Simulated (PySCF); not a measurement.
The aim was a calculation of Te (SMILES [Te]), triplet (core potentials on Te) with HF/def2-TZVP run with PySCF.

The PySCF input:
```python
from pyscf import gto, scf

mol = gto.M(
    atom='''
Te    0.000000    0.000000    0.000000
''',
    basis='def2-tzvp',
    ecp={'Te': 'def2-tzvp'},
    charge=0,
    spin=4,
    verbose=4,
)

mf = scf.UHF(mol)
mf.kernel()
```

Output, abridged:

```
PySCF version 2.14.0

[INPUT] verbose = 4
[INPUT] num. atoms = 1
[INPUT] num. electrons = 24
[INPUT] charge = 0
[INPUT] spin (= nelec alpha-beta = 2S) = 4
[INPUT] symmetry False subgroup None
[INPUT] Mole.unit = angstrom
[INPUT] Symbol           X                Y                Z      unit          X                Y                Z       unit  Magmom
[INPUT]  1 Te     0.000000000000   0.000000000000   0.000000000000 AA    0.000000000000   0.000000000000   0.000000000000 Bohr   0.0

nuclear repulsion = 0
number of shells = 16
number of NR pGTOs = 92
number of NR cGTOs = 50
basis = def2-tzvp
ecp = {'Te': 'def2-tzvp'}

******** <class 'pyscf.scf.uhf.UHF'> ********
method = UHF
initial guess = minao
damping factor = 0
level_shift factor = 0
DIIS = <class 'pyscf.scf.diis.CDIIS'>
diis_start_cycle = 1
diis_space = 8
diis_damp = 0
SCF conv_tol = 1e-09
SCF conv_tol_grad = None
SCF max_cycles = 50
direct_scf = True
direct_scf_tol = 1e-13
number electrons alpha = 14  beta = 10
Set gradient conv threshold to 3.16228e-05
init E= -224.368295512342

cycle= 1 E= -266.192909481993  delta_E= -41.8  |g|= 1.55  |ddm|= 19.6

cycle= 2 E= -266.637230705943  delta_E= -0.444  |g|= 0.554  |ddm|= 3.09

cycle= 3 E= -266.692231813668  delta_E= -0.055  |g|= 0.0437  |ddm|= 0.65

cycle= 4 E= -266.693002485867  delta_E= -0.000771  |g|= 0.00761  |ddm|= 0.101

cycle= 5 E= -266.693075079547  delta_E= -7.26e-05  |g|= 0.0011  |ddm|= 0.0552

cycle= 6 E= -266.693077885505  delta_E= -2.81e-06  |g|= 0.000405  |ddm|= 0.0124

cycle= 7 E= -266.693078856213  delta_E= -9.71e-07  |g|= 0.000268  |ddm|= 0.00799

cycle= 8 E= -266.693079633248  delta_E= -7.77e-07  |g|= 4.18e-05  |ddm|= 0.0145

cycle= 9 E= -266.693079646488  delta_E= -1.32e-08  |g|= 2.41e-05  |ddm|= 0.00153

cycle= 10 E= -266.693079650873  delta_E= -4.39e-09  |g|= 2.39e-05  |ddm|= 0.000149

cycle= 11 E= -266.693079653979  delta_E= -3.11e-09  |g|= 2.39e-05  |ddm|= 0.000102

cycle= 12 E= -266.693079647459  delta_E= 6.52e-09  |g|= 2.39e-05  |ddm|= 0.000215

cycle= 13 E= -266.693079648563  delta_E= -1.1e-09  |g|= 2.39e-05  |ddm|= 3.64e-05

cycle= 14 E= -266.693079649928  delta_E= -1.36e-09  |g|= 2.39e-05  |ddm|= 4.5e-05

cycle= 15 E= -266.693079650643  delta_E= -7.15e-10  |g|= 2.39e-05  |ddm|= 2.35e-05

Extra cycle  E= -266.69307965445  delta_E= -3.81e-09  |g|= 2.39e-05  |ddm|= 0.000125
converged SCF energy = -266.69307965445  <S^2> = 6.0027518  2S+1 = 5.0011006
```

Question: Find the mistake and give the fix.

Answer: The spin was typed as 4, another state of the same parity. The run ends without an error, but with the wrong result: -266.69308 Eh against -267.00555 Eh for the correct input (196.1 kcal/mol). Signs: electrons (alpha, beta) 14, 10 in place of 13, 11; <S^2> 6.00 in place of 2.01. Mend: spin=2.
```diff
     charge=0,
-    spin=4,
+    spin=2,
 )
```
